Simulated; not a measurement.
Family: sandwiches with metal-metal bonds or inorganic rings. Isolated molecules, 0 K electronic values unless said otherwise. Each species was relaxed from one start; no search for lower structures was made at this level. Multiplicities of some members were assumed. In the def2 sets, heavy atoms carry core potentials. All members: neutral, multiplicity 1. Level: B3LYP-D3(BJ)/def2-SVPD // PBE-D3(BJ)/def2-SVP. B3LYP has the VWN-RPA correlation part, as in Gaussian.  The removal energy is E(N − 1 electrons) − E(N electrons) at the parent's geometry; ε(HOMO) is measured against the vacuum level.

| species | −ε(HOMO) (eV) | vertical ionisation energy (Delta-SCF) (eV) |
|---|---|---|
| dilithium stannole Li2[C4H4Sn] | 4.66 | 6.56 |
| dilithium silole Li2[C4H4Si] | 5.15 | 7.13 |
| diberyllocene Be2Cp2 | 5.21 | withheld |
| Mg2Cp2 | 5.71 | 7.64 |
| Cd2Cp2 | 6.11 | 7.58 |
| Fe(P5)2 | 6.18 | 7.72 |

### Question
Fit vertical ionisation energy (Delta-SCF) = a + b·x to the 5 complete rows by least squares, with x = −ε(HOMO) in eV. Give a, b and the rms residual, and predict the withheld value.

### Answer
Means of the 5 rows: x̄ = 5.562, ȳ = 7.326 eV. Σ(x − x̄)² = 1.6875 and Σ(x − x̄)(y − ȳ) = 1.2008, so b = 0.712 and a = ȳ − b·x̄ = 3.366 eV. The rms residual is 0.133 eV. At x = 5.21 the line gives 7.08 eV. The run for diberyllocene Be2Cp2 gave 7.21 eV, so the line is off by 0.13 eV, within twice the rms residual.

Codes: unnamed code.
